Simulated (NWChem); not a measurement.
```json
[
 {"": "A", "SMILES": "[SH][Al]([OH])[F]", "formula": "AlH2SOF", "geometry optimised at": "PBE0/def2-SVP"},
 {"": "B", "SMILES": "C[NH][Ga]([F])[F]", "formula": "CH4F2GaN", "geometry optimised at": "B3LYP/6-31G* (spherical d)"},
 {"": "C", "SMILES": "C#C[Si@@H](F)[SiH3]", "formula": "C2H5FSi2", "geometry optimised at": "PBE0/def2-SVP"},
 {"": "D", "SMILES": "C=C(F)CC", "formula": "C4H7F", "geometry optimised at": "PBE-D3(BJ)/def2-SVP"}
]
```

### Question
Rank by dipole moment, lowest first, as NWChem gives it at Hartree-Fock/3-21G. Flexible species stand in one conformer each, which need not be the lowest.

### Answer
D (1.83 D), C (2.27 D), A (3.07 D), B (3.37 D)
